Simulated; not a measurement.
`FC(F)(F)c1ccc(-c2ccc(-c3ccc(-c4ccc(-c5ccc(-c6ccc(C(F)(F)F)nc6)nc5)nc4)nc3)nc2)nc1`. The state is a singlet with charge 0. Geometry r2SCAN-D4/def2-SVP; atoms count from 1.

```xyz
62

F    11.996   -6.864    0.588
C    11.689   -6.441   -0.649
F    11.758   -7.499   -1.475
F    12.657   -5.583   -1.023
C    10.335   -5.795   -0.690
C     9.509   -5.905   -1.812
C     8.283   -5.249   -1.809
C     7.907   -4.496   -0.678
C     6.620   -3.772   -0.599
C     6.350   -2.918    0.486
C     5.138   -2.245    0.548
C     4.190   -2.430   -0.479
C     2.878   -1.752   -0.490
C     1.984   -1.951   -1.558
C     0.751   -1.314   -1.553
C     0.409   -0.476   -0.473
C    -0.887    0.227   -0.392
C    -1.940    0.023   -1.301
C    -3.129    0.727   -1.151
C    -3.261    1.640   -0.087
C    -4.493    2.423    0.135
C    -5.547    2.494   -0.791
C    -6.676    3.250   -0.497
C    -6.747    3.934    0.731
C    -7.918    4.753    1.118
C    -9.110    4.794    0.379
C   -10.165    5.595    0.814
C    -9.986    6.330    1.987
C   -11.075    7.228    2.531
F   -10.675    8.507    2.574
F   -12.182    7.175    1.764
F   -11.426    6.872    3.773
N    -8.865    6.309    2.711
C    -7.865    5.543    2.290
N    -5.735    3.879    1.616
C    -4.658    3.160    1.329
N    -2.259    1.832    0.792
C    -1.128    1.155    0.645
N     1.266   -0.277    0.546
C     2.443   -0.886    0.534
N     4.444   -3.253   -1.514
C     5.604   -3.893   -1.567
N     8.713   -4.396    0.396
C     9.882   -5.023    0.389
H     9.823   -6.501   -2.673
H     7.632   -5.319   -2.681
H     7.109   -2.803    1.263
H     4.934   -1.579    1.389
H     2.286   -2.611   -2.374
H     0.065   -1.462   -2.390
H    -1.846   -0.695   -2.119
H    -3.951    0.550   -1.847
H    -5.488    1.976   -1.752
H    -7.484    3.316   -1.229
H    -9.231    4.199   -0.530
H   -11.106    5.645    0.262
H    -6.950    5.528    2.890
H    -3.853    3.139    2.071
H    -0.336    1.335    1.380
H     3.086   -0.678    1.398
H     5.733   -4.556   -2.432
H    10.502   -4.921    1.289
```

Single mean-field runs in def2-SVP are fitted with def2-universal-jkfit.

(1) Estimate the Mulliken populations of the heavy atoms from the PBE0/def2-SVP orbitals of the program.

(2) And the Mayer bond orders between heavy atoms (over 0.3, the first 40 of 49)?

Results:

(1) 
```
atom  charge (e)
  F1       -0.18
  C2        0.63
  F3       -0.18
  F4       -0.18
  C5       -0.25
  C6        0.07
  C7       -0.05
  C8        0.05
  C9       -0.04
 C10        0.05
 C11       -0.04
 C12        0.06
 C13       -0.04
 C14        0.05
 C15       -0.04
 C16        0.05
 C17       -0.04
 C18        0.02
 C19       -0.04
 C20        0.05
 C21       -0.03
 C22        0.02
 C23       -0.04
 C24        0.05
 C25       -0.04
 C26        0.01
 C27        0.02
 C28       -0.18
 C29        0.65
 F30       -0.18
 F31       -0.19
 F32       -0.18
 N33       -0.15
 C34        0.09
 N35       -0.16
 C36        0.09
 N37       -0.17
 C38        0.09
 N39       -0.17
 C40        0.06
 N41       -0.17
 C42        0.06
 N43       -0.17
 C44        0.10
```
Mulliken values depend strongly on the basis.

(2) F1–C2 1.12 (1.34 Å); C2–F3 1.12 (1.34 Å); C2–F4 1.14 (1.35 Å); C2–C5 0.96 (1.50 Å); C5–C6 1.41 (1.40 Å); C5–C44 1.35 (1.40 Å); C6–C7 1.43 (1.39 Å); C7–C8 1.36 (1.41 Å); C8–C9 1.02 (1.48 Å); C8–N43 1.51 (1.35 Å); C9–C10 1.38 (1.41 Å); C9–C42 1.33 (1.41 Å); C10–C11 1.42 (1.39 Å); C11–C12 1.35 (1.41 Å); C12–C13 1.02 (1.48 Å); C12–N41 1.50 (1.35 Å); C13–C14 1.38 (1.41 Å); C13–C40 1.33 (1.41 Å); C14–C15 1.42 (1.39 Å); C15–C16 1.34 (1.41 Å); C16–C17 1.02 (1.48 Å); C16–N39 1.50 (1.35 Å); C17–C18 1.38 (1.41 Å); C17–C38 1.33 (1.41 Å); C18–C19 1.44 (1.39 Å); C19–C20 1.35 (1.41 Å); C20–C21 1.02 (1.48 Å); C20–N37 1.50 (1.35 Å); C21–C22 1.38 (1.40 Å); C21–C36 1.33 (1.41 Å); C22–C23 1.44 (1.39 Å); C23–C24 1.35 (1.41 Å); C24–C25 1.02 (1.48 Å); C24–N35 1.51 (1.35 Å); C25–C26 1.41 (1.40 Å); C25–C34 1.33 (1.41 Å); C26–C27 1.41 (1.39 Å); C27–C28 1.39 (1.40 Å); C28–C29 0.93 (1.51 Å); C28–N33 1.49 (1.33 Å).
